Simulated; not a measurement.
The numbers below are computed, except where a source is named.
Species: Er V. Configuration: [Xe] 4f9 5d1 (not the ground configuration). Level of theory: Dirac Kohn-Sham, exchange-only LDA, spin-unpolarised, spherical densities, finite nucleus; open shells are shared between the two j in proportion to 2j + 1; Fermi nuclear charge, rms radius 5.2516 fm (a radial shooting solver on a logarithmic mesh with Libxc functionals).

Spin-orbit splittings of the eigenvalues, e(l+1/2) - e(l-1/2), with zeta = 2 splitting/(2l+1) and mean radii in bohr:

shell	occ.	splitting (eV)	zeta (eV)	<r> j=l-1/2	<r> j=l+1/2
2p	6	915.5	610.4	0.07150	0.07878
3p	6	192.1	128.1	0.2148	0.2285
3d	10	42.00	16.80	0.2014	0.2057
4p	6	44.00	29.33	0.5147	0.5457
4d	10	8.095	3.238	0.5706	0.5813
4f	9	1.299	0.3712	0.6969	0.7053
5p	6	6.854	4.570	1.300	1.383
5d	1	0.7629	0.3052	1.804	1.837

The run behind this took 0.2 s of wall time on one thread (processor not recorded).
